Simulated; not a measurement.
C, configuration [He] 2s1.75 2p2 3s0.25 (fractional occupations, a model configuration).

Method: Dirac Kohn-Sham, Wu-Cohen GGA, spin-unpolarised, spherical densities, finite nucleus; open shells fill j = l - 1/2 first; Fermi nuclear charge, rms radius 2.4702 fm; computed with a radial shooting solver on a logarithmic mesh with Libxc functionals.

Energy parts (eV):
part                     energy
total                 -1021.604
kinetic                1019.082
electron-nucleus      -2375.966
Hartree                 468.841
exchange-correlation   -133.560

Orbitals (lengths in bohr, moments of r in powers of bohr; r(max) is where P^2 peaks; r(90%) holds 90 % of the orbital's charge):
1s1/2: occ. 2; eigenvalue (eV) -275.2277; <1/r> 5.641; r(max) 0.1742; r(90%) 0.487; <r^4> 0.02624
2s1/2: occ. 1.75; eigenvalue (eV) -15.4990; <1/r> 0.9343; r(max) 1.206; r(90%) 2.46; <r^4> 16.10
2p1/2: occ. 2; eigenvalue (eV) -6.9815; <1/r> 0.7978; r(max) 1.178; r(90%) 2.93; <r^4> 34.90
2p3/2: occ. 0; eigenvalue (eV) -6.9720; <1/r> 0.7971; r(max) 1.179; r(90%) 2.93; <r^4> 35.00
3s1/2: occ. 0.25; eigenvalue (eV) -0.8612; <1/r> 0.1626; r(max) 6.903; r(90%) 12.5; <r^4> 10020
3p1/2: occ. 0; eigenvalue (eV) -0.3065; <1/r> 0.1068; r(max) 9.400; r(90%) 18.2; <r^4> 46300
3p3/2: occ. 0; eigenvalue (eV) -0.3064; <1/r> 0.1068; r(max) 9.403; r(90%) 18.2; <r^4> 46340

The highest occupied level is 3s1/2 at -0.861 eV. The configuration is held as typed, so some empty levels lie below it. The density falls to 0.001 e/bohr^3 at r = 3.61 bohr. Summed over all electrons, <r^2> = 31.66 bohr^2, which gives a Langevin (diamagnetic) susceptibility term of -25.1 x 10^-6 cm^3/mol.

Timing: the run behind this took 0.07 s (wall time) on one thread (processor not recorded).
